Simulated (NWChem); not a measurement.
```csv
,SMILES,formula,geometry optimised at
A,FB(I)I,BI2F,PBE0/def2-SVP
B,[CH3][Li],CH3Li,PBE0-D3(BJ)/def2-TZVP
C,F/C=C(\F)Cl,C2HClF2,PBE0/def2-SVP
D,O=S(F)F,SOF2,PBE0/def2-SVP
```

### Question
Rank by dipole moment, lowest first, as NWChem gives it at PBE/def2-SVP; def2 core potentials past Kr.

### Answer
A (0.30 D), C (1.19 D), D (1.61 D), B (5.15 D)
